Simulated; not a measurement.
Reactions of `C[O][Ge]([OH])([SiH3])[Cl]`.

Isolated molecules relaxed with PBE0-D4/def2-TZVP; ΔE leaves out vibrations. CCSD(T)/CBS is the MP2 limit (def2-TZVPP, def2-QZVPP) plus CCSD(T) − MP2 in def2-TZVPP, frozen cores. This one scheme is used for every species. DFT in def2-TZVPP. Triplets are unrestricted, without spin–orbit coupling. Elements past krypton have def2 core potentials. For Br, Cd, Ge, Sn outer-core shells are correlated without core-valence functions, which leaves a few kJ/mol of doubt a bond. Scalar relativity is left out up to krypton. One conformer a species, not always the lowest.

```tsv
reaction	PBE-D4 (kcal/mol)	ωB97X-V (kcal/mol)	ωB97M-V (kcal/mol)	B2PLYP (kcal/mol)	CCSD(T)/CBS(def2) (kcal/mol)
`C[O][Ge]([OH])([SiH3])[Cl]` + `[OH][Cd][O][SiH3]` → `[SiH3][O][Cd][O][SiH3]` + `C[O][GeH]([OH])[Cl]`	-13.4	-20.3	-20.4	-21.1	-19.7
`C[O][Ge]([OH])([SiH3])[Cl]` + CH₄ → `C[O][Ge]([CH3])([OH])[Cl]` + SiH₄	6.9	3.4	3.3	3.7	3.4
`C[O][Ge]([OH])([SiH3])[Cl]` → `C[O][GeH]([OH])[Cl]` + `[SiH2]`	64.8	63.7	59.9	60.1	61.6
`C[O][Ge]([OH])([SiH3])[Cl]` + `FBC[SiH3]` → `FB([SiH3])C[SiH3]` + `C[O][GeH]([OH])[Cl]`	10.6	10.2	10.8	11.3	11.0
`C[O][Ge]([OH])([SiH3])[Cl]` + `[CH3][SnH2][SiH3]` → `C[CH2][SnH2][SiH3]` + `[OH][Ge]([OH])([SiH3])[Cl]`	-10.3	-9.6	-10.2	-9.8	-11.1
`C[O][Ge]([OH])([SiH3])[Cl]` + `[OH][Cd][F]` → `[F][Cd][O][SiH3]` + `C[O][GeH]([OH])[Cl]`	-13.2	-20.2	-20.3	-20.9	-19.5
`C[O][Ge]([OH])([SiH3])[Cl]` → `[CH2]` (triplet) + `[OH][Ge]([OH])([SiH3])[Cl]`	92.8	94.3	91.6	89.0	90.7
`C[O][Ge]([OH])([SiH3])[Cl]` + `[SiH3][GeH2][Cl]` → `C[O][Ge]([OH])([Cl])[Cl]` + `[SiH3][GeH2][SiH3]`	-0.1	-0.4	-0.5	-0.1	-0.8
`C[O][Ge]([OH])([SiH3])[Cl]` + HCl → `C[O][Ge]([OH])([Cl])[Cl]` + SiH₄	-9.5	-13.2	-13.2	-13.3	-11.9
`C[O][Ge]([OH])([SiH3])[Cl]` + `COB(N)Br` → `C[O][Ge]([CH3])([OH])[Cl]` + `NB(Br)O[SiH3]`	-35.6	-40.6	-41.9	-41.8	-42.8
```

Largest T1 diagnostic: 0.017, for `[OH][Cd][F]`.

Wall-clock times of runs on species here (2 to 14 atoms): PBE-D4/def2-TZVPP single point (22 runs), 0.25 to 7 s each on 2 to 4 threads, plus one NVIDIA H100 GPU for 5 of the runs; PBE0-D4/def2-TZVP vibrational analysis (17 runs), 0.9 s to 3.6 min each on 2 to 4 threads, plus one NVIDIA H100 GPU for one of the runs. They ran on various AMD EPYC, Arm Neoverse and Intel Xeon processors (where recorded). Some hosts and some GPUs were shared, so the times are rough. The program was a development build.
